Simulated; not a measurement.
A geometry optimisation of CH3Al2Br with PBE0-D3(BJ)/def2-SVP

The starting geometry of this gas-phase singlet was optimised with GFN2-xTB.

| atom | x (Å) | y (Å) | z (Å) |
| --- | --- | --- | --- |
| C | -1.1214 | 0.7788 | -0.8659 |
| Al | -1.9247 | 1.5162 | -2.5598 |
| Al | -0.1162 | 2.4873 | -0.8358 |
| Br | -3.6248 | 3.0130 | -2.4681 |
| H | -1.7838 | 0.9919 | -4.0155 |
| H | -0.5379 | -0.1373 | -1.0714 |
| H | -1.9089 | 0.4914 | -0.1479 |

**Question.** Where would you expect an optimisation with PBE0-D3(BJ)/def2-SVP to take it?

**Answer.** A bond breaks, leaving `[Al][CH2][AlH][Br]`. Contacts that open: Al2–Al3 (2.68 → 3.42 Å).

The energy falls by 0.56 eV over 13 steps:

```
step  E − E(last) (eV)
   1             0.563
   2             0.264
   4             0.028
   5             0.004
   6             0.002
   8             0.001
   9             0.000
  10             0.000
  12             0.000
  13             0.000
```

Final geometry (Å):

```yaml
atoms:
  - { symbol: C, position_ang: [-1.1133, 0.9607, -1.0579] }
  - { symbol: Al, position_ang: [-2.1065, 1.3721, -2.6483] }
  - { symbol: Al, position_ang: [0.2117, 2.2339, -0.2827] }
  - { symbol: Br, position_ang: [-3.8098, 2.8667, -2.4604] }
  - { symbol: H, position_ang: [-1.7817, 0.8578, -4.1093] }
  - { symbol: H, position_ang: [-0.5814, -0.0043, -1.1846] }
  - { symbol: H, position_ang: [-1.8366, 0.8545, -0.2211] }
```

Frequencies at the end are all real (lowest 28 cm⁻¹). Run with an electronic-structure code, 30 s on 1 thread of Intel(R) Xeon(R) 6975P-C (Granite Rapids), with other jobs on the host.
